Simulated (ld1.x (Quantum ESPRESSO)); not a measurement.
An all-electron radial function and its pseudo partner (plutonium)

Columns: radius, all-electron u(r) and pseudo u(r) of the 7p shell (level -9.71 eV) of plutonium in the configuration [Xe] 4f14 5d10 5f6 6s2 6p6 6d0 7s0 7p0; PBE, scalar-relativistic, PAW scheme, ld1.x (Quantum ESPRESSO) 7.5.

| r (bohr) | all-electron | pseudo |
| --- | --- | --- |
| 0.165 | 0.0022 | 0.0318 |
| 0.330 | 0.0642 | 0.1203 |
| 0.495 | -0.1437 | 0.2467 |
| 0.660 | -0.1470 | 0.3842 |
| 0.825 | -0.0077 | 0.5048 |
| 0.990 | 0.1432 | 0.5849 |
| 1.155 | 0.2446 | 0.6102 |
| 1.320 | 0.2853 | 0.5780 |
| 1.485 | 0.2744 | 0.4963 |
| 1.650 | 0.2262 | 0.3805 |
| 1.815 | 0.1542 | 0.2491 |
| 1.980 | 0.0693 | 0.1183 |
| 2.145 | -0.0205 | -0.0009 |
| 2.310 | -0.1092 | -0.1043 |
| 2.475 | -0.1932 | -0.1928 |
| 2.640 | -0.2699 | -0.2700 |
| 2.805 | -0.3380 | -0.3380 |
| 2.970 | -0.3968 | -0.3968 |
| 3.135 | -0.4461 | -0.4461 |
| 3.300 | -0.4861 | -0.4861 |
| 3.465 | -0.5170 | -0.5170 |
| 3.630 | -0.5394 | -0.5394 |
| 3.795 | -0.5541 | -0.5541 |
| 3.960 | -0.5616 | -0.5616 |
| 4.125 | -0.5629 | -0.5629 |
| 4.290 | -0.5587 | -0.5587 |

Q: How many radial nodes do the two functions have?

A: The all-electron 7p function has n − l − 1 = 5 (the table is too coarse to show those close to the nucleus); the pseudo-wave has 1, since 1 lower shell of the same l stays in the valence.

Q: At about which radius was the pseudo-wave matched?

A: 2.75 bohr. The columns agree to 0.0005 from 2.48 bohr on; several derivatives are matched, so the curves merge somewhat inside the radius.

Q: Is the pseudo-wave norm-conserving?

A: No, it belongs to a PAW set: the norm inside the radius is not constrained, and the difference is carried by the augmentation charge.

The calculation behind this took 3.2 s of wall time on one thread (processor not recorded).
